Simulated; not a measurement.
**What each rung costs, and what it gives**

Saddle point of CH5ClMgO, singlet (CH₃ClMgO ([CH3][O][Mg][Cl]) + H₂ → MgHCl ([MgH][Cl]) + CH₄O ([CH3][OH]) (still joined by a long Mg–O bond); bonds formed: Mg1–H6, O2–H5; bonds broken: H5–H6; bonds weakened to dative contacts: Mg1–O2), PBE0-D4/def2-TZVP structure:

Mg1  (-0.972, 0.107, 1.515)
O2  (0.064, -0.012, -0.067)
C3  (0.511, 0.069, -1.394)
Cl4  (-2.849, 0.737, 2.445)
H5  (0.684, -0.485, 0.870)
H6  (0.679, -0.701, 1.901)
H7  (0.686, -0.929, -1.807)
H8  (1.440, 0.645, -1.456)
H9  (-0.243, 0.568, -2.008)
(Å)

Barriers are electronic and count from the start structure reached by relaxing down the imaginary mode.

Computed with an electronic-structure code (basis: as named in each row); correlated methods freeze the cores. The outer core shell of Li, Na, Mg and K is correlated. The def2 sets are not built for correlating such inner shells, so the correlated values are less sure here. B3LYP uses VWN-RPA correlation. Extrapolation: Hartree–Fock as exp(−7.88 √X), correlation as X^−2.97.

Times are rough, for one single point on 4 threads of a shared host (Intel Xeon Platinum 8259CL).

The estimate by CCSD(T) at an estimated basis limit (MP2 extrapolated from triple and quadruple zeta, plus CCSD(T) − MP2 in triple zeta) is 16.66 kcal/mol.

```
      method       basis  time (s)  barrier (kcal/mol)  method less estimate
          HF      STO-3G   under 1               14.07                 -2.58
      PBE-D4      STO-3G   under 1               -5.79                -22.45
       SPW92    def2-SVP   under 1                3.56                -13.10
      PBE-D4    def2-SVP   under 1                9.15                 -7.51
    B3LYP-D4       6-31G   under 1               13.54                 -3.12
       SPW92  def2-TZVPP   under 1                5.16                -11.49
     PBE0-D4    def2-SVP         1               11.38                 -5.27
      PBE-D4  def2-TZVPP         1               10.76                 -5.90
     BLYP-D4  def2-TZVPP         2               13.52                 -3.14
    B3LYP-D4  def2-TZVPP         2               14.62                 -2.04
    BHLYP-D4  def2-TZVPP         2               16.83                  0.18
     PBE0-D4  def2-TZVPP         2               12.60                 -4.06
CAM-B3LYP-D4  def2-TZVPP         2               14.51                 -2.14
     CCSD(T)    def2-SVP         3               15.36                 -1.29
   r2SCAN-D4  def2-TZVPP         3               12.50                 -4.15
  r2SCAN0-D4  def2-TZVPP         3               13.91                 -2.74
     wB97M-V    def2-SVP         3               13.25                 -3.40
      B2PLYP  def2-TZVPP         3               15.58                 -1.08
  RPA on PBE  def2-TZVPP         3               15.30                 -1.36
    PBE-QIDH  def2-TZVPP         4               14.76                 -1.89
     wB97X-V  def2-TZVPP         5               15.32                 -1.34
     wB97M-V  def2-TZVPP         5               15.32                 -1.34
      B97M-V  def2-TZVPP         6               11.83                 -4.83
         MP2  def2-QZVPP        12               16.76                  0.10
     CCSD(T)  def2-TZVPP        49               15.90                 -0.75
```

All methods are single points on the PBE0-D4 structures; a negative value means that the method puts the saddle structure below the start.

No T1 diagnostic of these runs exceeds 0.011.

Labels in which every atom is bracketed show which atoms are joined, not bond orders.
